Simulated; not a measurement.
Reaction (redistribution): `[OH][Ge]([OH])([OH])[Cl]` + `C[O][GaH][OH]` → `[OH][GeH]([OH])[OH]` + `C[O][Ga]([OH])[Cl]`

Gas-phase electronic energies from the program, PBE0-D4/def2-TZVP geometries. CCSD(T)/CBS is the MP2 limit (def2-TZVPP, def2-QZVPP) plus CCSD(T) − MP2 in def2-TZVPP, frozen cores. DFT in def2-TZVPP. B3LYP here is the variant with VWN-RPA as its local correlation; programs differ in this. For Ga, Ge outer-core shells are correlated without core-valence functions, which leaves a few kJ/mol of doubt a bond. Scalar relativity is left out up to krypton. One conformer a species, not always the lowest.

| level | ΔE (kcal/mol) | difference from CCSD(T)/CBS |
| --- | --- | --- |
| B3LYP-D4 | -7.3 | 1.0 |
| ωB97X-V | -7.6 | 0.7 |
| SCS-MP2/def2-TZVPP | -8.4 | -0.1 |
| CCSD/def2-TZVPP | -8.4 | -0.1 |
| CCSD(T)/def2-TZVPP | -8.1 | 0.2 |
| MP2/def2-QZVPP | -8.3 | 0.0 |
| SCS-MP2/def2-QZVPP | -8.5 | -0.2 |
| HF/CBS(def2) | -9.4 | -1.1 |
| MP2/CBS(def2) | -8.4 | -0.1 |
| CCSD/CBS(def2) | -8.6 | -0.3 |
| CCSD(T)/CBS | -8.3 | 0 |

Largest T1 diagnostic among the species: 0.015.

In def2-TZVPP, CCSD(T) changes the Hartree–Fock value by +1.5 kcal/mol (the triples alone add +0.3 kcal/mol) and MP2 changes it by +1.4 kcal/mol.

CCSD(T)/CBS has its own doubt, a few kJ/mol and more with outer-core shells, so smaller differences from it don't rank the levels.

Wall times of runs on species here (8 to 9 atoms): PBE0-D4/def2-TZVPP single point (4 runs), 2.5 to 4.4 s each on 2 threads; PBE0-D4/def2-TZVP vibrational analysis (2 runs), 1.7 to 2.4 min each on 2 threads, plus one NVIDIA H100 GPU for one of the runs. The processor was AMD EPYC 7R13 (where recorded). Some hosts and some GPUs were shared, and the program was a development build.
